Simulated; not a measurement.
```yaml
crystal:
  periodic: [false, false, false]
  atoms:
    - {symbol: K, position_ang: [-0.219884, 0.306140, 1.653016]}
    - {symbol: C, position_ang: [2.186894, 0.209031, 0.254422]}
    - {symbol: K, position_ang: [0.246343, -0.288437, -1.677459]}
    - {symbol: C, position_ang: [-2.186343, -0.180797, -0.304847]}
    - {symbol: H, position_ang: [2.486057, -0.516981, 1.068362]}
    - {symbol: H, position_ang: [2.385759, 1.287100, 0.728589]}
    - {symbol: H, position_ang: [2.995877, 0.117464, -0.448386]}
    - {symbol: H, position_ang: [-2.432266, -1.215825, -0.714805]}
    - {symbol: H, position_ang: [-2.504565, 0.497884, -1.107811]}
    - {symbol: H, position_ang: [-3.029125, -0.160431, 0.454832]}
basis:
  gaussian: {orbitals: def2-SVP, final_grid: {core_spheres: 5, valence_spheres: 4, degree: 11}}
hamiltonian: {xc: {name: HF}}
correlation: {active_space: {window: {electrons: 2, orbitals: 1}}}
accuracy: high
scf: {omitted_lower_state_checks: [starts]}
```

```sh
$ dft run in.yaml --threads 2 --pin off --events-out ev --progress --plain --max-ram 4352MiB
```

It prints (some lines left out):

```
Functional definition: HF
2572 factors; integrals over basis functions are off by at most 4.1e-9 eV
mean field evaluation 1: about -34750.8231 eV, gradient 4.3e1 eV
mean field evaluation 2: about -34750.9319 eV, gradient 4.3e1 eV
mean field evaluation 4: about -34755.8390 eV, gradient 2.0e0 eV
mean field evaluation 8: about -34755.8702 eV, gradient 9.1e-2 eV
mean field -34755.87028632 eV, -1277.2546746474 hartree, gradient 6.2e-8 eV, S^2 0.000000; 0 other end points of the search recorded, 0 dependent functions left out
reference -34755.87028632 eV, -1277.2546746474 hartree; 28, 28 occupied and 78, 78 virtual orbitals, 2572 factors
state -34755.87028632 eV, -1277.2546746474 hartree
Total energy: -34755.87028632 eV, -1277.2546746474 hartree
Checks for a lower state left out: starts
```

Run time 4 s (2 threads of Arm Neoverse V1 on a shared host).
